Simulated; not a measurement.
Species: Cm II. Configuration: [Rn] 5f7 7s2.

Calculated with a radial shooting solver on a logarithmic mesh with Libxc functionals: Dirac Kohn-Sham, PBE, spin-unpolarised, spherical densities, finite nucleus; open shells fill j = l - 1/2 first; Fermi nuclear charge, rms radius 5.8153 fm.

Energy parts (eV):
part                       energy
total                  -852786.01
kinetic                1068330.01
electron-nucleus      -2222202.90
Hartree                 315179.86
exchange-correlation    -14092.97

Orbitals (lengths in bohr, moments of r in powers of bohr):
| orbital | occ. | eigenvalue (eV) | <r^2> | small-component weight |
|---|---|---|---|---|
| 1s1/2 | 2 | -128368.8 | 0.0002319 | 1.41e-01 |
| 2s1/2 | 2 | -24379.42 | 0.003390 | 3.34e-02 |
| 2p1/2 | 2 | -23573.81 | 0.002309 | 3.37e-02 |
| 2p3/2 | 4 | -18834.79 | 0.003469 | 2.79e-02 |
| 3s1/2 | 2 | -6246.070 | 0.02196 | 1.16e-02 |
| 3p1/2 | 2 | -5871.843 | 0.01961 | 1.15e-02 |
| 3p3/2 | 4 | -4767.764 | 0.02568 | 9.85e-03 |
| 3d3/2 | 4 | -4172.545 | 0.01916 | 9.74e-03 |
| 3d5/2 | 6 | -3954.064 | 0.02076 | 9.33e-03 |
| 4s1/2 | 2 | -1638.532 | 0.1009 | 4.26e-03 |
| 4p1/2 | 2 | -1466.251 | 0.09998 | 4.17e-03 |
| 4p3/2 | 4 | -1172.236 | 0.1265 | 3.52e-03 |
| 4d3/2 | 4 | -897.7141 | 0.1245 | 3.30e-03 |
| 4d5/2 | 6 | -844.4303 | 0.1327 | 3.15e-03 |
| 4f5/2 | 6 | -482.9950 | 0.1232 | 2.81e-03 |
| 4f7/2 | 8 | -468.6094 | 0.1271 | 2.75e-03 |
| 5s1/2 | 2 | -378.6088 | 0.4220 | 1.43e-03 |
| 5p1/2 | 2 | -309.3056 | 0.4535 | 1.33e-03 |
| 5p3/2 | 4 | -236.1687 | 0.5740 | 1.10e-03 |
| 5d3/2 | 4 | -134.2238 | 0.7089 | 8.92e-04 |
| 5d5/2 | 6 | -123.3052 | 0.7595 | 8.40e-04 |
| 5f5/2 | 6 | -14.8644 | 1.791 | 4.20e-04 |
| 5f7/2 | 1 | -13.4723 | 1.916 | 3.99e-04 |
| 6s1/2 | 2 | -63.1477 | 2.031 | 3.51e-04 |
| 6p1/2 | 2 | -42.6017 | 2.526 | 2.82e-04 |
| 6p3/2 | 4 | -30.6805 | 3.434 | 2.07e-04 |
| 6d3/2 | 0 | -9.1009 | 8.305 | 8.52e-05 |
| 6d5/2 | 0 | -8.3593 | 9.279 | 7.55e-05 |
| 7s1/2 | 2 | -10.4743 | 13.61 | 5.08e-05 |
| 7p1/2 | 0 | -6.7750 | 20.32 | 3.33e-05 |
| 7p3/2 | 0 | -5.5790 | 26.56 | 2.63e-05 |

The highest occupied level is 7s1/2 at -10.474 eV. The electron density at the nucleus is 8.671e+06 e/bohr^3. The density falls to 0.001 e/bohr^3 at r = 4.81 bohr. Summed over all electrons, <r^2> = 78.55 bohr^2, which gives a Langevin (diamagnetic) susceptibility term of -62.2 x 10^-6 cm^3/mol.

Time and hardware: the run behind this took 0.23 s of wall time on one thread (processor not recorded).
